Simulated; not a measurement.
Species: Rh3+. Configuration: [Kr] 4d(up 3, down 3) (spins set by hand, not the high-spin state).

All-electron calculation, scalar-relativistic Kohn-Sham, SCAN, spin-polarised, spherical densities, finite nucleus; meta-GGA in the generalised Kohn-Sham scheme; Fermi nuclear charge, rms radius 4.4945 fm. Program: a radial shooting solver on a logarithmic mesh with Libxc functionals.

Energy parts (Ry):
total: -9565.71141
kinetic: 9907.18940
electron-nucleus: -22976.50536
Hartree: 3780.05891
exchange-correlation: -276.45436

Orbitals (lengths in bohr, moments of r in powers of bohr; r(max) is where P^2 peaks):
orbital,occ.,eigenvalue (Ry),<1/r>,r(max),<r^4>,<r^2>
1s,2,-1699.470,47.05,0.02118,5.376e-06,0.001439
2s,2,-249.7858,10.67,0.1196,0.0009686,0.02372
2p,6,-223.8923,10.32,0.09581,0.0006959,0.01870
3s,2,-47.30464,3.723,0.3509,0.04643,0.1737
3p,6,-38.70947,3.540,0.3444,0.05042,0.1766
3d,10,-25.03758,3.307,0.2920,0.05094,0.1638
4s,2,-8.90103,1.401,0.8822,1.726,1.076
4p,6,-6.44643,1.264,0.9416,2.600,1.295
4d,6,-2.90610,0.9699,1.106,8.451,2.188

The highest occupied level is 4d at -39.540 eV. The electron density at the nucleus is 1.237e+05 e/bohr^3 (large components only).

Run time: the run behind this took 0.24 s on one thread (processor not recorded).
